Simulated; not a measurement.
A geometry optimisation was started from the structure below. [ZrH2(OH)]+, start shape: T-shaped, trans H/O.

```xyz
5

Zr    -0.2548     0.0000    -0.6590
O     -0.2548     0.0000     1.8601
H     -1.1339     0.0000     2.2701
H     -0.2548     0.0000    -2.8123
H      1.8984     0.0000    -0.6590
```
Charge +1, spin multiplicity 1.

Task: Describe the outcome of relaxing it with PBE-D3(BJ)/def2-TZVP with def2 ECPs, restricted.

Result: After 11 energy evaluations the energy has fallen by 4.16 eV and the intended bonds are there, in a shape that is trigonal planar. The end point (Cs): first-order saddle, 490i cm⁻¹. The lowest imaginary mode moves mainly H4, H5. The symmetry of the start probably held the run here.
Pushed off the saddle, the structure relaxes by a further 0.56 eV and now the bonds are those of the previous point, in a shape that is pyramidal, angles summing to 300° (now against before: O–Zr 1.83 against 1.87 Å; sorted bond angles differing by up to 27°). The end point (Cs): minimum.

Final distances Zr1–O2 1.829 Å, Zr1–H4 1.808 Å, Zr1–H5 1.808 Å; angles at Zr1 98, 98, 105°.

Bonds are judged by distance (1.2 times the sum of covalent radii, 1.32 for bridging hydrogen, 1.5 where pieces are held stiffly; atoms across a flat four-ring of two O, N, S or halogen bridges, and doubly bridged s-block atoms, are not joined).
